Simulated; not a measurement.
`CC[O][InH2]` + `O[SiH3]` → `[SiH3][O][InH2]` + `CCO`  (ligand exchange at the In–O bond)

Calculated with an electronic-structure code (gas phase, PBE0-D4/def2-TZVP geometries, no zero-point term in ΔE). CCSD(T)/CBS adds triple-zeta CCSD(T) − MP2 to the extrapolated MP2 energy (def2 sets, frozen cores). Functionals use def2-TZVPP. def2 core potentials past Kr. For In outer-core shells are correlated without core-valence functions, which leaves a few kJ/mol of doubt a bond. Each species was taken in one conformer, which may not be the lowest.

`CC[O][InH2]`:

Cartesian coordinates in Å:
```
C 0.827 -1.020 -0.083
C -0.512 -0.842 0.600
O -1.082 0.428 0.485
In -0.480 2.048 -0.492
H 1.573 -0.326 0.319
H 1.201 -2.036 0.067
H 0.751 -0.847 -1.161
H -1.219 -1.583 0.196
H -0.400 -1.077 1.669
H -1.634 3.275 -0.213
H 0.975 1.980 -1.388
```

`O[SiH3]`:

```xyz
6

O     0.052   -1.229   -0.361
Si   -0.004    0.391   -0.061
H     0.011   -1.824    0.387
H    -1.268    0.780    0.623
H     0.077    1.052   -1.383
H     1.132    0.830    0.795
```

`[SiH3][O][InH2]`:

Z-matrix (Å, degrees):
```
Si
O 1 1.622
H 1 1.490 2 110.7
H 1 1.496 2 111.8 3 120.0
H 1 1.490 2 110.8 3 -119.9
In 2 1.992 1 138.5 3 -120.0
H 6 1.702 2 110.2 1 180.0
H 6 1.706 2 112.5 1 -0.0
```

`CCO`:

Z-matrix (Å, degrees):
```
C
C 1 1.513
H 1 1.092 2 110.6
H 1 1.093 2 110.8 3 120.4
H 1 1.095 2 111.1 3 -120.1
O 2 1.413 1 112.9 3 56.8
H 2 1.099 1 110.2 3 -178.8
H 2 1.093 1 110.3 3 -60.9
H 6 0.961 2 108.2 1 58.8
```

CCSD(T)/CBS gives -6.6 kcal/mol.

Another level gave -7.2 kcal/mol. Which?
A. PBE/def2-TZVPP
B. LDA (SPW92)/def2-TZVPP
C. CAM-B3LYP/def2-TZVPP
D. HF/def2-TZVPP

C. CAM-B3LYP -7.2, LDA (SPW92) -4.3, HF/def2-TZVPP -9.8, PBE -5.7 kcal/mol.

Largest T1 diagnostic among the species: 0.016.

In def2-TZVPP, CCSD(T) changes the Hartree–Fock value by +2.8 kcal/mol (the triples alone add +0.5 kcal/mol) and MP2 changes it by +2.9 kcal/mol. From BLYP to BHLYP (50 % exact exchange), in def2-TZVPP and without D4, ΔE moves by −1.8 kcal/mol. At CCSD(T), def2-SVP lies −1.1 kcal/mol from the extrapolated value and def2-TZVPP −0.4 kcal/mol.

CCSD(T)/CBS has its own doubt, a few kJ/mol and more with outer-core shells, so smaller differences from it don't rank the levels.

Wall times of runs on species here (6 to 11 atoms): CCSD(T)/def2-SVP single point (4 runs), 0.4 to 11 s each on 2 threads; PBE0-D4/def2-TZVPP single point (4 runs), 1 to 4.4 s each on 2 threads; PBE0-D4/def2-TZVP relaxation (4 runs), 6 to 81 s each on 2 threads; CCSD(T)/def2-TZVPP single point (4 runs), 5.5 s to 2.1 min each on 2 threads, plus one NVIDIA H100 GPU for one of the runs; PBE0-D4/def2-TZVP vibrational analysis (4 runs), 22 s to 5.3 min each on 2 threads. The processor wasn't recorded. Some GPUs were shared, and the program was a development build.
